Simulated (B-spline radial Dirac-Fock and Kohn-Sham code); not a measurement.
Es¹⁴⁺: scattering cross sections and density moments

System: einsteinium as Es¹⁴⁺, [Xe] 4f14 5d10 5f4 6s2 6p1.

Calculated with a B-spline atomic structure program, using configuration-average Dirac-Fock orbitals.

```
Sum of ⟨r⟩                          : 31.98 bohr
Sum of ⟨r²⟩                         : 21.50 bohr²
Sum of ⟨1/r⟩                        : 892.66 per bohr
Langevin diamagnetic susceptibility : -17.0 × 10⁻⁶ cm³/mol
Lamb shielding (α²/3)Σ⟨1/r⟩         : 15850 ppm
```

Coherent scattering is the Thomson cross section weighted by f₀², without anomalous dispersion; incoherent scattering is Klein-Nishina weighted by S. The Lamb formula is the non-relativistic shielding expression. Electron correlation is left out.

```csv
hν (keV),coherent (b),incoherent (b),incoherent per electron (b)
8.0478,2877,8.855,0.104
10,2445,11.05,0.130
17.4793,1445,17.93,0.211
20,1241,19.69,0.232
30,741.0,24.73,0.291
50,362.2,30.15,0.355
200,36.55,30.99,0.365
1000,1.840,17.67,0.208
```

Incoherent scattering overtakes coherent scattering between 200 and 1000 keV.
